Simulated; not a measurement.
The mean radii <r> (bohr) of the occupied orbitals of an atom or ion are listed with their occupations. Method: scalar-relativistic Kohn-Sham, BLYP, spin-polarised, spherical densities, point nucleus; computed with a radial shooting solver on a logarithmic mesh with Libxc functionals.

orbital  occ.      <r>
1s up       1  0.01503
1s down     1  0.01503
2s up       1  0.06321
2s down     1  0.06321
2p up       3  0.05800
2p down     3  0.05800
3s up       1   0.1631
3s down     1   0.1631
3p up       3   0.1660
3p down     3   0.1660
3d up       5   0.1506
3d down     5   0.1506
4s up       1   0.3565
4s down     1   0.3565
4p up       3   0.3817
4p down     3   0.3817
4d up       5   0.3988
4d down     5   0.3988
4f up       7   0.4071
4f down     7   0.4071
5s up       1   0.7681
5s down     1   0.7681
5p up       3   0.8701
5p down     3   0.8694
5d up       5    1.073
5d down     5    1.066
6s up       1    1.779
6s down     1    1.770
6p up       3    2.157

Name the element and its charge. Open shells, if any, are filled with parallel spins first.

Answer. Z = 86, radon, charge +3: Rn3+ in [Hg] 6p3. The 1s radius gives Z: for a bare nucleus <r> = (2 gamma + 1)/(2Z) with gamma = sqrt(1 - (Z/c)^2), 0.01487 bohr for Z = 86, and screening makes it slightly larger (0.01503 here). The occupations add up to 83, and the charge is Z minus that.

Time and hardware: the run behind this took 0.35 s on one thread (processor not recorded).
